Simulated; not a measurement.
Reactions of H₈O₂Si₃ (`O[SiH2][SiH2]O[SiH3]`).

Computed with an electronic-structure code on PBE0-D4/def2-TZVP structures; ΔE is electronic, products minus reactants. CCSD(T)/CBS adds triple-zeta CCSD(T) − MP2 to the extrapolated MP2 energy (def2 sets, frozen cores). This one scheme is used for every species. Functionals use def2-TZVPP. Open shells (•) are unrestricted, without spin–orbit coupling. For Br, Se outer-core shells are correlated without core-valence functions, which leaves a few kJ/mol of doubt a bond. Scalar relativity is left out up to krypton. Each species was taken in one conformer, which may not be the lowest.

```tsv
reaction	PBE-D4 (kcal/mol)
`O[SiH2][SiH2]O[SiH3]` + HBr → `[SiH3]O[SiH2]Br` + `O[SiH3]`	-23.9
`O[SiH2][SiH2]O[SiH3]` + H₂ → `[SiH3]O[SiH3]` + `O[SiH3]`	-2.9
`O[SiH2][SiH2]O[SiH3]` + `S[SiH](Cl)Cl` → `O[SiH2]S[SiH](Cl)Cl` + `[SiH3]O[SiH3]`	-19.8
`O[SiH2][SiH2]O[SiH3]` + `N=C=O` → `O=C=N[SiH2]O` + `[SiH3]O[SiH3]`	-22.2
`O[SiH2][SiH2]O[SiH3]` + CH₃OH → `CO[SiH2][SiH2]O` + `O[SiH3]`	3.9
`O[SiH2][SiH2]O[SiH3]` + H₂Se → `O[SiH2][SiH2][SeH]` + `O[SiH3]`	3.5
`O[SiH2][SiH2]O[SiH3]` + `C=NCS` → `C=NCS[SiH3]` + `O[SiH2][SiH2]O`	7.0
`O[SiH2][SiH2]O[SiH3]` + `N[Si](O)(O)O` → `O[SiH2]N[Si](O)(O)O` + `[SiH3]O[SiH3]`	-17.7
`O[SiH2][SiH2]O[SiH3]` + CH₄ → `C[SiH3]` + `O[SiH2][SiH2]O`	23.3
`O[SiH2][SiH2]O[SiH3]` → `O[SiH2]`• + `[SiH2]O[SiH3]`•	74.3
```

Give the CCSD(T)/CBS values in the same order. (An estimate is asked.)

The program gave: -29.1, -7.8, -23.2, -28.9, 4.2, 6.6, 10.4, -23.4, 26.3, 79.3 kcal/mol.

Largest T1 diagnostic: 0.018, for `N=C=O`.

Wall times of runs on species here (2 to 14 atoms): PBE-D4/def2-TZVPP single point (23 runs), 0.1 to 9.5 s each on 2 to 4 threads, plus one NVIDIA H100 GPU for 3 of the runs; PBE0-D4/def2-TZVP vibrational analysis (19 runs), 0.15 s to 4 min each on 2 to 4 threads, plus one NVIDIA H100 GPU for one of the runs. They ran on various AMD EPYC, Arm Neoverse and Intel Xeon processors (where recorded). Some hosts and some GPUs were shared, so the times are rough. The program was a development build.
